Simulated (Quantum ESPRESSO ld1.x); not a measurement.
Results of a calculation; reference values are marked as such.
Task: The mean radii <r> (bohr) of the occupied orbitals of an atom or ion are listed with their occupations. Code: ld1.x of Quantum ESPRESSO 7.5. Model: Dirac Kohn-Sham, BLYP, spin-unpolarised, spherical densities, point nucleus.

| orbital | occ. | <r> |
|---|---|---|
| 1s1/2 | 2 | 0.01553 |
| 2s1/2 | 2 | 0.06464 |
| 2p1/2 | 2 | 0.05290 |
| 2p3/2 | 4 | 0.06208 |
| 3s1/2 | 2 | 0.1680 |
| 3p1/2 | 2 | 0.1587 |
| 3p3/2 | 4 | 0.1753 |
| 3d3/2 | 4 | 0.1520 |
| 3d5/2 | 6 | 0.1571 |
| 4s1/2 | 2 | 0.3695 |
| 4p1/2 | 2 | 0.3699 |
| 4p3/2 | 4 | 0.4046 |
| 4d3/2 | 4 | 0.4068 |
| 4d5/2 | 6 | 0.4176 |
| 4f5/2 | 6 | 0.4220 |
| 4f7/2 | 8 | 0.4277 |
| 5s1/2 | 2 | 0.7872 |
| 5p1/2 | 2 | 0.8248 |
| 5p3/2 | 4 | 0.8943 |
| 5d3/2 | 1.6 | 1.002 |
| 5d5/2 | 2.4 | 1.024 |

Name the element and its charge. Open shells, if any, are shared by 2j + 1.

Result: Z = 84, polonium, charge +12: Po12+ in [Xe] 4f14 5d4. The 1s radius gives Z: for a bare nucleus <r> = (2 gamma + 1)/(2Z) with gamma = sqrt(1 - (Z/c)^2), 0.01536 bohr for Z = 84, and screening makes it slightly larger (0.01553 here). The occupations add up to 72, and the charge is Z minus that.

The calculation behind this took 1.6 s (wall time) on one thread (processor not recorded).
